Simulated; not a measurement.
Geometry optimisation, UKS B3LYP-D4/def2-SVP.

The input (input.yaml):

```yaml
crystal:
  periodic: [false, false, false]
  atoms:
    - { symbol: Si, position_ang: [-0.386786, -0.64869, -1.139423] }
    - { symbol: H, position_ang: [0.3319, -1.181174, 0.001762] }
    - { symbol: H, position_ang: [-0.229747, -1.670602, -2.225903] }
    - { symbol: H, position_ang: [-1.840732, -0.587755, -0.814389] }
    - { symbol: C, position_ang: [0.32181, 0.995934, -1.712419] }
    - { symbol: H, position_ang: [-0.26307, 0.682881, 1.889506] }
    - { symbol: O, position_ang: [-0.802683, 1.205166, 1.275114] }
    - { symbol: H, position_ang: [1.403167, -0.980616, 1.583736] }
    - { symbol: O, position_ang: [1.144963, -0.971253, 2.517933] }
    - { symbol: H, position_ang: [1.395663, 0.901022, -1.941495] }
    - { symbol: H, position_ang: [0.185372, 1.738217, -0.914133] }
    - { symbol: H, position_ang: [-0.186974, 1.345902, -2.625036] }
    - { symbol: H, position_ang: [-1.710023, 0.960614, 1.498557] }
    - { symbol: H, position_ang: [0.637243, -1.789845, 2.60629] }
magnetization:
  spin_polarized: true
basis:
  gaussian: { orbitals: def2-SVP }
hamiltonian:
  xc: b3lyp
  dispersion: d4
relax:
  f_tol: 0.03
  max_steps: 50
```

Launched with:

```bash
$ dft run input.yaml --threads 4 --pin off --max-ram 5120MiB --backend cpu --events-out ev --progress --plain --runs-dir out
```

**Question.** Where does it end, and by what steps?

**Answer.** It converged. After 23 steps the energy has fallen by 0.124 eV; H8 moved furthest, 1.01 Å.

| step | energy less start (eV) | largest force component (eV/Å) | accepted |
| --- | --- | --- | --- |
| 0 | 0.0000 | 0.783 | yes |
| 1 | -0.0408 | 1.095 | yes |
| 2 | -0.0567 | 1.095 | yes |
| 3 | -0.0913 | 0.499 | yes |
| 4 | -0.0986 | 0.125 | yes |
| 5 | -0.0971 | 0.294 | no |
| 6 | -0.1028 | 0.041 | yes |
| 7 | -0.1045 | 0.060 | yes |
| 8 | -0.1033 | 0.108 | no |
| 9 | -0.1058 | 0.043 | yes |
| 10 | -0.1080 | 0.032 | yes |
| 11 | -0.1079 | 0.369 | no |
| 12 | -0.1095 | 0.038 | yes |
| 13 | -0.1111 | 0.090 | yes |
| 14 | -0.1122 | 0.274 | yes |
| 15 | -0.1179 | 0.050 | yes |
| 16 | -0.1185 | 0.038 | yes |
| 17 | -0.0911 | 1.026 | no |
| 18 | -0.1200 | 0.075 | yes |
| 19 | -0.1217 | 0.074 | yes |
| 20 | -0.1206 | 0.264 | no |
| 21 | -0.1231 | 0.059 | yes |
| 22 | -0.1234 | 0.094 | yes |
| 23 | -0.1236 | 0.028 | yes |

```xyz
14
Properties=species:S:1:pos:R:3
Si -0.377 -0.715 -1.200
H 0.490 -1.302 -0.128
H -0.337 -1.695 -2.331
H -1.782 -0.678 -0.701
C 0.256 0.966 -1.747
H -0.167 0.510 1.925
O -0.573 1.202 1.364
H 1.627 -0.772 2.549
O 0.684 -0.993 2.570
H 1.294 0.897 -2.111
H 0.215 1.645 -0.883
H -0.366 1.374 -2.560
H -1.522 1.073 1.493
H 0.556 -1.514 1.761
```

Whether the end is a true minimum wasn't checked by a vibrational analysis.

Run time: 82 s on 4 threads of Arm Neoverse N1, on a shared host, peak memory 0.32 GiB.
